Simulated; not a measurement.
Values are calculated unless marked as measured or tabulated.
Species: Bk2+. Configuration: [Rn] 5f9 (the NIST ground configuration). Code: a radial shooting solver on a logarithmic mesh with Libxc functionals. Model: Dirac Kohn-Sham, PBEsol, spin-unpolarised, spherical densities, finite nucleus; open shells fill j = l - 1/2 first; Fermi nuclear charge, rms radius 5.82 fm (estimated from 0.836 A^(1/3) + 0.57 fm).

Normalised radial functions P(r) = r R(r) (large component), r in bohr:

r,5f7/2
0.0008303,0.0000
0.0009743,0.0000
0.001134,0.0000
0.001331,0.0000
0.001562,0.0000
0.001818,0.0000
0.002134,0.0000
0.002504,0.0000
0.002939,0.0000
0.003421,0.0000
0.004015,0.0000
0.004711,0.0000
0.005485,0.0000
0.006436,0.0000
0.007553,0.0001
0.008793,0.0001
0.01032,0.0002
0.01211,0.0003
0.0141,0.0005
0.01654,0.0009
0.01941,0.0017
0.0226,0.0028
0.02652,0.0049
0.03112,0.0083
0.03623,0.0135
0.04252,0.0222
0.0499,0.0356
0.05809,0.0548
0.06817,0.0838
0.08,0.1242
0.09388,0.1777
0.1093,0.2403
0.1282,0.3153
0.1505,0.3916
0.1752,0.4528
0.2056,0.4880
0.2413,0.4738
0.2809,0.3996
0.3296,0.2506
0.3868,0.0358
0.4503,-0.2085
0.5285,-0.4739
0.6202,-0.7070
0.722,-0.8658
0.8472,-0.9481
0.9942,-0.9448
1.157,-0.8781
1.358,-0.7648
1.594,-0.6311
1.856,-0.5025
2.178,-0.3772
2.555,-0.2689
2.999,-0.1809
3.491,-0.1170
4.097,-0.0685
4.808,-0.0363
5.597,-0.0177
6.568,-0.0072
7.708,-0.0025
8.973,-0.0007
10.53,-0.0002

5f7/2: eigenvalue -16.591 eV, 1 radial node at r = 0.396 bohr, <r> = 1.25 bohr, 90 % of the charge inside 2.05 bohr.

The run behind this took 0.16 s (wall time) on one thread (processor not recorded).
